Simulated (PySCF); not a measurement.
Computed with CAM-B3LYP/def2-SVPD in PySCF (dipole) on a GFN2-xTB geometry, gas phase. One conformer each; commonest isotopes, rigid rotors.

Species:
1. `[CH3:1][CH2:2][C@@H:3]([CH3:4])[CH2:5][F:6]` with C1–C2–C3–C4 69°, C2–C3–C5–F6 64°
2. `[CH3:1][S:2][SiH2:3][O:4][CH2:5][S:6][SiH3:7]` with C1–S2–Si3–O4 178°, S2–Si3–O4–C5 177°, Si3–O4–C5–S6 -66°, O4–C5–S6–Si7 -55°
3. `[CH3:1][O:2][SiH2:3][S:4][SiH2:5][S:6][CH3:7]` with C1–O2–Si3–S4 -47°, O2–Si3–S4–Si5 -168°, Si3–S4–Si5–S6 -166°, S4–Si5–S6–C7 -39°
4. silicon tetrafluoride (`F[Si](F)(F)F`)
5. `C=CC#C[SiH2]C`

Rotational constants (MHz) and dipole components (D):

```tsv
set	A	B	C	μa	μb	μc
P	4069	4068	4066	0.00	0.00	0.00
Q	9147	1009	961.9	0.43	0.60	0.07
R	2437	567.2	516.3	0.56	0.28	0.65
S	4725	2317	1696	1.12	1.44	0.35
T	3278	489.0	440.1	1.03	0.86	0.05
```

Match each set to its species.

P = 4, Q = 5, R = 2, S = 1, T = 3.

- 1 (set S): mass 90.1 u, 6 heavy atoms, longest extent 5.6 Å, C1, asymmetric top, Ia, Ib, Ic = 107.0, 218.1, 298.0 u·Å².
- 2 (set R): mass 170.0 u, 7 heavy atoms, longest extent 8.0 Å, C1, near-prolate asymmetric top, Ia, Ib, Ic = 207.4, 891.0, 978.9 u·Å².
- 3 (set T): mass 170.0 u, 7 heavy atoms, longest extent 8.3 Å, C1, near-prolate asymmetric top, Ia, Ib, Ic = 154.2, 1033.6, 1148.3 u·Å².
- 4 (set P): mass 104.0 u, 5 heavy atoms, longest extent 2.6 Å, Td, spherical top, Ia, Ib, Ic = 124.2, 124.2, 124.3 u·Å².
- 5 (set Q): mass 96.0 u, 6 heavy atoms, longest extent 8.2 Å, C1, near-prolate asymmetric top, Ia, Ib, Ic = 55.3, 500.9, 525.4 u·Å².

Each constant is 505379 MHz·u·Å² over a principal moment. Point groups hold within 0.08 Å; constants that symmetry makes equal can differ a little in the computed geometry, and forbidden dipole components can keep a residue. No structure here is proved a minimum.

Timing: 5 timed runs behind this (TDDFT CAM-B3LYP/def2-SVPD; inputs of 5 to 17 atoms) took 8.4 s to 2 min of wall time each (median 73 s), on one thread of Arm Neoverse N1 or Intel Xeon at 2.5 GHz (where recorded). Some hosts were shared with other jobs.
